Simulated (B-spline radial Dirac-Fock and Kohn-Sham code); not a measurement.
**Magnetic form factor of the 5f shell of Pu⁸⁺**

System: the Pu⁸⁺ ion, configuration 1s2 2s2 2p6 3s2 3p6 3d10 4s2 4p6 4d10 4f14 5s2 5p6 5d10 5f3 6s2 6p3.

Method: Dirac-Fock densities. Computed with an atomic code on a B-spline grid. ⟨j_K⟩ is the integral of the 5f radial density with the spherical Bessel function j_K(4πsr), s = sin θ/λ.

```tsv
s (Å⁻¹)	⟨j0⟩	⟨j2⟩	⟨j4⟩	⟨j6⟩
0	1.0000	0.0000	0.0000	0.0000
0.05	0.9744	0.0102	0.0000	0.0000
0.1	0.9014	0.0386	0.0006	0.0000
0.15	0.7914	0.0794	0.0029	0.0001
0.2	0.6586	0.1250	0.0082	0.0003
0.25	0.5184	0.1675	0.0172	0.0011
0.3	0.3840	0.2009	0.0300	0.0028
0.35	0.2652	0.2217	0.0457	0.0058
0.4	0.1672	0.2290	0.0628	0.0103
0.45	0.0918	0.2240	0.0795	0.0163
0.5	0.0378	0.2093	0.0942	0.0236
0.6	-0.0181	0.1624	0.1139	0.0402
0.7	-0.0284	0.1096	0.1183	0.0561
0.8	-0.0175	0.0641	0.1101	0.0677
0.9	-0.0008	0.0309	0.0939	0.0736
1	0.0140	0.0099	0.0745	0.0739
1.1	0.0240	-0.0012	0.0553	0.0697
1.2	0.0291	-0.0053	0.0384	0.0625
1.4	0.0283	-0.0023	0.0143	0.0443
1.6	0.0204	0.0051	0.0022	0.0271
```

Radial moments of the shell: ⟨r²⟩ = 1.406, ⟨r⁴⟩ = 3.225, ⟨r⁶⟩ = 11.14 in powers of bohr.
